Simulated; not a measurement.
Cost and result up the ladder for cis-RuH2(dmpe)2 (C12H34P4Ru) (51 atoms). The state is a singlet with charge 0. Geometry: PBE-D4/def2-SVP.

```xyz
51

C     2.1381    0.7609    2.1824
C     3.4974   -0.3510   -0.0388
C     2.3331    2.2389   -0.2889
C     1.0729    3.0909   -0.4214
C     0.0189    2.4429   -3.0497
C    -1.7604    3.1332   -0.9448
C    -0.7909   -3.3414   -1.8653
C     1.5677   -3.3569   -0.2812
C    -0.9804   -2.9832    1.0114
C    -2.1886   -2.0707    1.2094
C    -1.3487    0.1571    2.8405
C    -3.3648    0.5053    0.8832
P     1.8966    0.5140    0.3473
P    -0.2706    2.0756   -1.2573
P    -0.0031   -2.3935   -0.4825
P    -1.6771   -0.2587    1.0500
Ru   -0.0993   -0.1154   -0.6316
H     0.7849   -0.3178   -2.0138
H    -1.3642   -0.3555   -1.6687
H     3.1501    1.1456    2.4284
H     1.9838   -0.2067    2.7020
H     1.3757    1.4713    2.5580
H     4.3765    0.2560    0.2625
H     3.5345   -0.5493   -1.1283
H     3.5391   -1.3226    0.4914
H     2.8010    2.0833   -1.2853
H     3.0972    2.7132    0.3643
H     1.2586    4.0389   -0.9715
H     0.6781    3.3626    0.5822
H    -0.0280    3.5284   -3.2757
H     1.0080    2.0362   -3.3354
H    -0.7452    1.9009   -3.6409
H    -1.6212    4.1640   -1.3312
H    -2.6387    2.6733   -1.4386
H    -1.9579    3.1774    0.1439
H    -0.7542   -4.4390   -1.7053
H    -0.2675   -3.0793   -2.8056
H    -1.8409   -3.0057   -1.9665
H     1.3764   -4.4485   -0.2277
H     2.0816   -3.0327    0.6446
H     2.2334   -3.1442   -1.1405
H    -0.2911   -2.9124    1.8813
H    -1.2694   -4.0512    0.9044
H    -2.6973   -2.2480    2.1816
H    -2.9391   -2.2438    0.4076
H    -2.2194   -0.0634    3.4931
H    -0.4717   -0.4201    3.1938
H    -1.0997    1.2346    2.9230
H    -4.0803    0.0886    1.6223
H    -3.2995    1.6010    1.0319
H    -3.7346    0.3168   -0.1441
```

The program on 4 threads of AMD EPYC 7R13 on a shared host and a share (37 GiB) of an NVIDIA H100 80GB HBM3. Times are rough, and most runs start from the orbitals of an earlier one. PBE0-D4/def2-TZVP serves as the yardstick here, not as an exact answer. Differences are given only for rows in sets of like size (and for xTB, whose basis is part of the method), since another set adds its own error. Binding counts from free atoms at the same level (C triplet, P quartet, Ru quintet, H doublet; other spins of the atoms weren't run), without zero-point energy or a counterpoise term.

In the def2 sets Ru takes a core potential; there is no spin–orbit coupling. HSE06 is defined as in plane-wave codes, on full-range PBE exchange. Correlated methods freeze 32 core orbitals; core or outer-core shells of Ru are correlated, in sets that lack core-valence functions. Single mean-field runs in def2-SVP, def2-TZVP are fitted with def2-universal-jkfit. No other spin state of charge 0 was run.

Correlated methods converge slowly with the basis.

```
                         level  functions  wall time  binding energy per atom (eV)  difference from PBE0-D4/def2-TZVP (eV)
               PBE-D4/def2-SVP        441      3.2 s                          4.01                                       –
              PBE0-D4/def2-SVP        441      4.9 s                          3.96                                       –
            HSE06-D4/def2-TZVP        764        7 s                          3.94                                    0.00
             PBE0-D4/def2-TZVP        764      7.5 s                          3.94                                    0.00
PBE-D4/def2-TZVP (with forces)        764      7.5 s                          4.00                                    0.06
                 MP2/def2-TZVP        764      7.5 s                          3.84                                   -0.10
           r2SCAN-D4/def2-TZVP        764      9.5 s                          3.94                                   -0.01
```
